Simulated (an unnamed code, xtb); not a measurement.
**Two isomers of CH2F2Si−**

We compare a, the doublet with the links of `F[CH][SiH-]F`, with b, the doublet with the links of `[CH]=[SiH-](F)F`. Both are isolated ions in the gas phase, relaxed with B3LYP-D3(BJ)/def2-SVPD; the shapes shown needn't be the lowest conformers.

a (Å):

```xyz
6

C     0.3958   -0.1288    0.7112
F     0.0553    0.3044   -2.0070
F     0.4419    0.3019    2.0529
Si   -0.5176    0.9774   -0.5163
H     0.3148   -1.2283    0.7218
H     0.3776    2.2322   -0.4291
```

b (Å):

```
atom    x (Å)    y (Å)    z (Å)
   C  -2.0149  -1.9853  -0.3825
   F  -1.2864   0.7443  -1.6171
   F   0.5304  -0.6543  -0.5217
  Si  -1.1346  -0.4480  -0.4179
   H  -2.8881  -2.1546  -1.0365
   H  -1.2486   0.3950   0.8220
```

Runs give these differences E(b) − E(a): GFN2-xTB −28.6 kcal/mol; HF/STO-3G +14.7 kcal/mol (at GFN2-xTB geometries); r2SCAN-D4/def2-SVPD −36.4 kcal/mol (at GFN2-xTB geometries).

Question: Estimate E(b) − E(a) at the level CCSD(T)/def2-SVPD.

Answer: Calculated at CCSD(T)/def2-SVPD: E(b) − E(a) = −38.1 kcal/mol, so structure b lies lower.

How the difference moves with the method:

```tsv
level	geometry	E(b) − E(a) (kcal/mol)	departure from the last row (kcal/mol)	job, with rough time for the two
GFN2-xTB	GFN2-xTB	−28.6	+9.5	optimisation
HF/STO-3G	GFN2-xTB	+14.7	+52.8	single point, 0.18 s
r2SCAN-D4/def2-SVPD	GFN2-xTB	−36.4	+1.7	single point, 2.9 s
B3LYP-D3(BJ)/def2-SVPD	B3LYP-D3(BJ)/def2-SVPD	−33.3	+4.8	optimisation, 62 s
HF/def2-SVPD	B3LYP-D3(BJ)/def2-SVPD	−40.9	−2.8	part of the CCSD(T) run
MP2/def2-SVPD	B3LYP-D3(BJ)/def2-SVPD	−44.0	−5.9	part of the CCSD(T) run
CCSD(T)/def2-SVPD	B3LYP-D3(BJ)/def2-SVPD	−38.1		single point, 31 s
```

As drawn, b has 1 C=Si, 1 F–Si in place of 1 C–F, 1 C–Si.

HF/STO-3G puts the two in the other order. The largest departure from CCSD(T)/def2-SVPD is that of HF/STO-3G, 52.8 kcal/mol.

With harmonic frequencies from B3LYP-D3(BJ)/def2-SVPD (ideal gas, rigid rotor, one conformer each, 298.15 K, 1 atm): on the last row, ΔE + ΔZPE = −38.4, ΔH = −38.4, ΔG = −38.1 kcal/mol.

Open shells are spin-unrestricted. The correlated steps freeze 8 core orbitals. Programs: unnamed code, xtb 6.7.1; the last row on 2 threads of Intel(R) Xeon(R) 6975P-C (Granite Rapids) on a shared host.
